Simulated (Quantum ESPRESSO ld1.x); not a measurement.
The numbers below are computed, except where a source is named.
The bismuth ion Bi3+, configuration [Hg] (the NIST ground configuration). Code: ld1.x of Quantum ESPRESSO 7.5. Model: scalar-relativistic Kohn-Sham, PBE, spin-unpolarised, spherical densities, point nucleus.

Unscreened Slater integrals over Kohn-Sham orbitals (eV).

F0(6s,6s): 12.157
F0(6s,5d): 14.281
G2(6s,5d): 3.0097
F0(6s,5p): 14.878
G1(6s,5p): 1.2125
F0(6s,4f): 15.920
G3(6s,4f): 0.48692
F0(6s,5s): 15.118
G0(6s,5s): 0.69692
F0(5d,5d): 20.151
F2(5d,5d): 10.584
F4(5d,5d): 7.0904
F0(5d,5p): 22.411
F2(5d,5p): 11.394
G1(5d,5p): 13.930
G3(5d,5p): 8.6891
F0(5d,4f): 25.890
F2(5d,4f): 6.3518
F4(5d,4f): 2.9910
G1(5d,4f): 1.9031
G3(5d,4f): 1.8948
G5(5d,4f): 1.5476
F0(5d,5s): 23.346
G2(5d,5s): 9.3758
F0(5p,5p): 25.812
F2(5p,5p): 13.935
F0(5p,4f): 31.857
F2(5p,4f): 9.8340
G2(5p,4f): 3.4039
G4(5p,4f): 2.9815
F0(5p,5s): 27.392
G1(5p,5s): 18.258
F0(4f,4f): 56.250
F2(4f,4f): 28.374
F4(4f,4f): 18.169
F6(4f,4f): 13.182
F0(4f,5s): 35.455
G3(4f,5s): 4.4834
F0(5s,5s): 29.411

Cost: the run behind this took 1.6 s of wall time on one thread (processor not recorded).
